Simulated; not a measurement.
`C[S][In]([Cl])[Cl]`, charge 0, multiplicity 1.

Task: Give a relaxed structure at PBE0-D4/def2-TZVP (the Gaussian-basis code of the program). (Estimate.)

Result: Computed: 
Cartesian coordinates in Å:
```
C -1.143 -0.347 0.932
S -0.229 -1.388 -0.252
In 1.293 0.172 -1.128
Cl 1.231 2.355 -0.348
Cl 2.875 -0.301 -2.735
H -1.655 0.472 0.433
H -1.884 -1.005 1.387
H -0.490 0.042 1.710
```
Point group Cs.

Wall-clock times of runs on this molecule (8 atoms): PBE0-D4/def2-TZVP relaxation, 99 s; PBE0-D4/def2-TZVP vibrational analysis, 2.8 min. They ran on 4 threads of Arm Neoverse V2. The hosts were shared, and the program was a development build.
